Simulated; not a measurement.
The numbers below are computed, except where a source is named.
All-electron atom: U80+ in [Ne] 3s2. Level of theory: scalar-relativistic Kohn-Sham, PBE, spin-polarised, spherical densities, finite nucleus; Fermi nuclear charge, rms radius 5.8571 fm (a radial shooting solver on a logarithmic mesh with Libxc functionals).

Normalised radial functions P(r) = r R(r), r in bohr:

| r | 1s | 2s | 2p |
|---|---|---|---|
| 0.0007532 | 2.5128 | 0.9847 | 0.0255 |
| 0.0009274 | 2.8892 | 1.1281 | 0.0356 |
| 0.001151 | 3.3257 | 1.2924 | 0.0503 |
| 0.001429 | 3.8085 | 1.4708 | 0.0709 |
| 0.001759 | 4.3137 | 1.6529 | 0.0988 |
| 0.002183 | 4.8725 | 1.8470 | 0.1391 |
| 0.002688 | 5.4303 | 2.0299 | 0.1931 |
| 0.003336 | 6.0085 | 2.2018 | 0.2706 |
| 0.004107 | 6.5345 | 2.3314 | 0.3730 |
| 0.005097 | 7.0071 | 2.4022 | 0.5174 |
| 0.006326 | 7.3519 | 2.3741 | 0.7120 |
| 0.007788 | 7.5063 | 2.2155 | 0.9585 |
| 0.009666 | 7.4234 | 1.8728 | 1.2873 |
| 0.0119 | 7.0648 | 1.3368 | 1.6815 |
| 0.01477 | 6.3845 | 0.5478 | 2.1697 |
| 0.01819 | 5.4589 | -0.4206 | 2.6987 |
| 0.02257 | 4.3004 | -1.5739 | 3.2668 |
| 0.02801 | 3.0790 | -2.7401 | 3.7798 |
| 0.03449 | 1.9963 | -3.6884 | 4.1248 |
| 0.0428 | 1.1031 | -4.2762 | 4.2176 |
| 0.0527 | 0.5257 | -4.3054 | 3.9726 |
| 0.06541 | 0.1958 | -3.7553 | 3.3634 |
| 0.08053 | 0.0584 | -2.8236 | 2.5318 |
| 0.09995 | 0.0119 | -1.7446 | 1.6083 |
| 0.124 | 0.0016 | -0.8604 | 0.8364 |
| 0.1527 | 0.0001 | -0.3364 | 0.3526 |
| 0.1895 | 0.0000 | -0.0914 | 0.1064 |
| 0.2334 | 0.0000 | -0.0177 | 0.0235 |
| 0.2896 | 0.0000 | -0.0020 | 0.0031 |
| 0.3566 | 0.0000 | -0.0001 | 0.0003 |
| 0.4426 | 0.0000 | 0.0000 | 0.0000 |

1s: eigenvalue -123898 eV, 0 radial nodes, <r> = 0.0136 bohr, 90 % of the charge inside 0.0253 bohr. 2s: eigenvalue -29258 eV, 1 radial node at r = 0.0167 bohr, <r> = 0.0567 bohr, 90 % of the charge inside 0.0883 bohr. 2p: eigenvalue -25641 eV, 0 radial nodes, <r> = 0.0525 bohr, 90 % of the charge inside 0.0857 bohr.

The run behind this needed 0.1 s of wall time on one thread (processor not recorded).
